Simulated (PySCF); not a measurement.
Members of one family of related compounds. The calculation used TDDFT CAM-B3LYP/def2-SVPD, vertical, gas phase, core orbitals frozen in the response (PySCF). Geometries: GFN2-xTB; one conformer of each isolated species. Triplets are in the Tamm–Dancoff approximation.

Question: Rank by computed lowest triplet energy, lowest first.
A. `C/N=C/CO[SiH3]`
B. `C(CC)CO[SiH3]`
C. `CC(=S)CO[SiH3]`
D. `COCO[SiH3]`
E. `CC(=O)OCO[SiH3]`

Answer: C (2.18 eV), A (4.33 eV), E (5.47 eV), B (6.79 eV), D (6.92 eV).

```tsv
SMILES	T1 (eV)	HOMO (eV)	S1 (eV)	first f ≥ 0.01 (nm)	f (S1)	S1 mainly
CC(=S)CO[SiH3]	2.18	-7.80	2.61	231	0.000	H→L (99%)
C/N=C/CO[SiH3]	4.33	-8.71	5.13	177	0.001	H→L (64%)
CC(=O)OCO[SiH3]	5.47	-9.84	5.96	157	0.000	H→L (56%)
CCCCO[SiH3]	6.79	-9.43	7.10	160	0.003	H→L (87%)
COCO[SiH3]	6.92	-9.46	7.23	162	0.001	H-1→L (83%)
```

H and L stand for HOMO and LUMO.

Time and hardware: 5 timed runs behind this (TDDFT CAM-B3LYP/def2-SVPD; inputs of 13 to 18 atoms) needed 20 to 88 s of wall time each (median 68 s), on one thread of various AMD EPYC, Arm Neoverse and Intel Xeon processors. The hosts were shared, so the times are rough.
